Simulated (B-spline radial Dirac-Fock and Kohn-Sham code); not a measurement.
## Radiative decay of the M5 hole in No⁷⁺

System: the No⁷⁺ ion, [Rn] 5f9.

Model: a relativistic independent-particle model: LDA orbitals of the hole state, radiative multipoles to third order, Auger rates from the Coulomb interaction with a continuum orbital, Dirac-Fock energies. Program: a radial atomic solver.

| line | multipole | energy (eV) | width (meV) | share (%) |
| --- | --- | --- | --- | --- |
| Mζ1 | E1 | 3272.2 | 8.15 | 2.49 |
| Mα2 | E1 | 4100.6 | 14.1 | 4.31 |
| Mα1 | E1 | 4120.7 | 276 | 84.4 |
| M5-O3 | E1 | 4453.5 | 2.07 | 0.632 |
| M5-O6 | E1 | 4751.5 | 1.26 | 0.385 |
| M5-P3 | E1 | 4753.4 | 0.433 | 0.132 |
| M5-O7 | E1 | 4754.4 | 24.9 | 7.60 |

The listed lines hold 100.0 % of the radiative rate. The radiative width is 0.327 eV in the length form and 0.328 eV in the velocity form; the two differ because the transition energies are not eigenvalue differences of the potential that gave the orbitals.

Values without a named source are computed, but for edge energies of neutral atoms, which are taken from tables.
